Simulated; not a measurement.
Results of a calculation; reference values are marked as such.
Isoelectronic series with 47 electrons, all held in the configuration [Kr] 4d10 5s1, which need not be the ground one along the series. Level of theory: scalar-relativistic Kohn-Sham, r2SCAN, spin-polarised, spherical densities, finite nucleus; open shells are filled with parallel spins first (spin-orbit coupling, left out, can overturn this in heavy ions); meta-GGA in the generalised Kohn-Sham scheme; Fermi nuclear charge, rms radius of each element as measured or else 0.836 A^(1/3) + 0.57 fm (a radial shooting solver on a logarithmic mesh with Libxc functionals). Total energies (hartree) and mean radii <r> (bohr) (* marks an orbital that is empty in some or all of the ions):

Ag: E (hartree) -5316.67557; 5s down* 3.186; 5s up 3.127; 4d down 1.394; 4d up 1.425
Te5+: E (hartree) -6789.69432; 5s down* 1.809; 5s up 1.813; 4d down 0.9477; 4d up 0.9544
La10+: E (hartree) -8468.6258; 5s down* 1.369; 5s up 1.374; 4d down 0.7476; 4d up 0.7506
Sm15+: E (hartree) -10358.8704; 5s down* 1.117; 5s up 1.120; 4d down 0.6234; 4d up 0.6251
Ho20+: E (hartree) -12467.5939; 5s down* 0.9468; 5s up 0.9500; 4d down 0.5366; 4d up 0.5377
Hf25+: E (hartree) -14803.4192; 5s down* 0.8225; 5s up 0.8251; 4d down 0.4719; 4d up 0.4727
Ir30+: E (hartree) -17376.7841; 5s down* 0.7266; 5s up 0.7288; 4d down 0.4214; 4d up 0.4220
Pb35+: E (hartree) -20199.9807; 5s down* 0.6499; 5s up 0.6516; 4d down 0.3808; 4d up 0.3812
Fr40+: E (hartree) -23287.6265; 5s down* 0.5866; 5s up 0.5881; 4d down 0.3473; 4d up 0.3477
U45+: E (hartree) -26657.7634; 5s down* 0.5334; 5s up 0.5346; 4d down 0.3192; 4d up 0.3195
Bk50+: E (hartree) -30333.4958; 5s down* 0.4877; 5s up 0.4887; 4d down 0.2952; 4d up 0.2955
No55+: E (hartree) -34340.4173; 5s down* 0.4478; 5s up 0.4486; 4d down 0.2745; 4d up 0.2748
Bh60+: E (hartree) -38713.1728; 5s down* 0.4125; 5s up 0.4132; 4d down 0.2565; 4d up 0.2567
Cn65+: E (hartree) -43494.0940; 5s down* 0.3810; 5s up 0.3815; 4d down 0.2405; 4d up 0.2408
Ts70+: E (hartree) -48740.3250; 5s down* 0.3523; 5s up 0.3528; 4d down 0.2264; 4d up 0.2266

Timing: 15 timed runs behind this took 0.16 to 0.19 s of wall time each (median 0.17 s), on one thread (processor not recorded).
